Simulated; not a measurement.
Ca2+, 18 electrons, occupied as [Ne] 3s2 3p4 4f2 (not the ground configuration).

All-electron calculation, scalar-relativistic Kohn-Sham, PBE, spin-polarised, spherical densities, point nucleus; open shells are filled with parallel spins first. Program: a radial shooting solver on a logarithmic mesh with Libxc functionals.

Energy parts (eV):
part                      energy
total                 -18400.632
kinetic                18528.772
electron-nucleus      -43034.525
Hartree                 7049.492
exchange-correlation    -944.372

Orbitals (lengths in bohr, moments of r in powers of bohr; r(max) is where P^2 peaks):
orbital  occ.  eigenvalue (eV)   <1/r>      <r>   r(max)
1s up       1        -3996.379   19.74  0.07684  0.05028
1s down     1        -3995.720   19.74  0.07683  0.05028
2s up       1        -458.9979   4.054   0.3637   0.2996
2s down     1        -458.4405   4.054   0.3635   0.2997
2p up       3        -379.7738   3.958   0.3269   0.2462
2p down     3        -378.9606   3.957   0.3269   0.2464
3s up       1         -85.7456   1.278    1.096   0.9692
3s down     1         -82.3505   1.274    1.100   0.9693
3p up       3         -65.5869   1.175    1.159    1.004
3p down     1         -62.3113   1.168    1.168    1.006
3d up       0         -35.6954  0.9511    1.304    1.026
3d down     0         -32.8778  0.9399    1.329    1.029
4s up       0         -23.5505  0.4862    2.775    2.503
4s down     0         -22.0107  0.5038    2.670    2.521
4p up       0         -18.6417  0.4243    3.142    2.895
4f up       2          -7.7605  0.2471    4.648    4.172

The highest occupied level is 4f up at -7.761 eV. The configuration is held as typed, so some empty levels lie below it. Summed over all electrons, <r^2> = 58.80 bohr^2, which gives a Langevin (diamagnetic) susceptibility term of -46.6 x 10^-6 cm^3/mol. Spin moment in Bohr magnetons: 4. The density falls to 0.001 e/bohr^3 at r = 5.46 bohr.

Cost: the run behind this took 0.15 s on one thread (processor not recorded).
